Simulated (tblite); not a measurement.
Compound: C4H12NPSi2.
Atom-mapped SMILES: `[CH2:1]=[CH:2]/[CH:3]=[CH:4]/[N:5]([SiH3:6])[SiH2:7][PH2:8]` (hydrogens: H9, H10 on C1; H11 on C2; H12 on C3; H13 on C4; H14, H15, H16 on Si6; H17, H18 on Si7; H19, H20 on P8)

Structure used (GFN2-xTB), in Å, numbered top down from 1:
```xyz
20
C4H12NPSi2 angstrom
C     -3.0518   -1.8410   -0.8196
C     -2.3767   -0.6945   -0.8455
C     -1.1328   -0.4737   -0.1559
C     -0.4660    0.6852   -0.2203
N      0.7421    0.9856    0.3798
Si     1.1465    2.6891    0.4473
Si     1.6856   -0.2848    1.1311
P      1.7555   -2.0958   -0.1858
H     -2.6900   -2.6940   -0.2700
H     -3.9810   -1.9675   -1.3474
H     -2.7607    0.1456   -1.4115
H     -0.7539   -1.2974    0.4361
H     -0.8911    1.5004   -0.7954
H      0.9873    3.2198   -0.9086
H      0.2262    3.3517    1.3749
H      2.5265    2.7787    0.9022
H      1.0774   -0.6796    2.4081
H      2.9915    0.3279    1.3761
H      1.8306   -1.3946   -1.3781
H      3.1295   -2.2505   -0.1206
```

Computed values, GFN2-xTB/tblite, gas phase, harmonic and unscaled. Errors from tens to a few hundred cm⁻¹ against measured bands are possible. Modes of hydrogen on phosphorus and silicon can be 10 to 20 % off. One conformer, not necessarily the lowest.

Harmonic wavenumbers (cm⁻¹): 29.4, 50.5, 53.1, 70.5, 99.6, 119.7, 173.7, 183.3, 202.0, 270.2, 334.0, 396.4, 438.4, 487.9, 491.6, 561.6, 579.8, 594.7, 637.1, 648.0, 691.6, 711.0, 730.5, 757.6, 761.5, 775.0, 787.6, 814.8, 861.9, 941.6, 956.8, 977.0, 1019.8, 1135.5, 1185.8, 1218.5, 1229.2, 1295.7, 1335.7, 1415.4, 1657.2, 1661.9, 2198.9, 2236.9, 2242.1, 2247.9, 2295.4, 2321.5, 2375.7, 3016.3, 3038.5, 3048.6, 3103.2, 3131.0.

A = 1214, B = 825.9, C = 525.3 MHz; mass 161.025 u (most abundant isotopes); point group C1, symmetry number 1.

Q: What is the zero-point energy?

A: Half the sum of the wavenumbers: 30300 cm⁻¹ = 86.63 kcal/mol.

Q: Give the ideal-gas entropy at 500 K and 1 bar in the rigid-rotor, harmonic-oscillator model (classical rotation).

A: Translation 43.73, rotation 32.33, vibration 69.78: S = 145.8 cal/(mol K).

Q: And Cp and H(500 K) − H(0)?

A: Cp = 67.38 cal/(mol K), of which vibrations give 59.43 (their classical limit is 54 R = 107.3); H(500 K) − H(0) = 20.67 kcal/mol without the zero-point energy, 16.69 from vibrations.

Q: What must be added to the electronic energy to get the Gibbs energy at 500 K and 1 bar?

A: ZPE + [H(500 K) − H(0)] − T·S = 86.63 + 20.67 − 72.92 = 34.38 kcal/mol.

Q: Blend soft modes into free rotors: weight 1/[1 + (100 cm⁻¹/ν̃)⁴] for the oscillator and the rest for a rotor with moment μB/(μ + B), μ = h/(8π²ν), B = 10⁻⁴⁴ kg m². What vibrational entropy results?

A: 62.09 cal/(mol K) in place of 69.78, which changes −T·S at 500 K by +3.85 kcal/mol.

Hindered rotation and anharmonicity are outside this model. Other conformers, if any are populated, would add a mixing term that is left out. The structure is chiral; the term R ln 2 for an equal mix with its mirror image is left out.

Time: 1.8 s wall. Hardware: one thread of an Arm Neoverse N1, shared host. This covers the Hessian and the dipole derivatives.
